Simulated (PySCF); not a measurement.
# Radial density of Fm⁸⁸⁺ (fermium, charge +88)

MN15, [Ne] 3s2, closed-shell 1S. Computed with PySCF 2.14 in an even-tempered Gaussian basis (16 s from 36 bohr⁻², ratio 2.5; 13 p from 46 bohr⁻², ratio 2.5; 4 d from 170 bohr⁻², ratio 2.7; 4 f from 250 bohr⁻², ratio 2.7), with the spin-free X2C one-electron Hamiltonian (Gaussian nucleus).

| r (bohr) | 4πr²ρ (e/bohr) |
| --- | --- |
| 0.0142 | 115.3 |
| 0.0239 | 136.0 |
| 0.0401 | 165.3 |
| 0.0675 | 73.37 |
| 0.113 | 26.65 |
| 0.191 | 4.359 |
| 0.321 | 0.04024 |

Densities and radii are taken from the X2C orbitals without a picture-change correction, which distorts them close to the nucleus.

Spin-orbit coupling, which splits the p, d and f shells strongly at this Z, is absent.
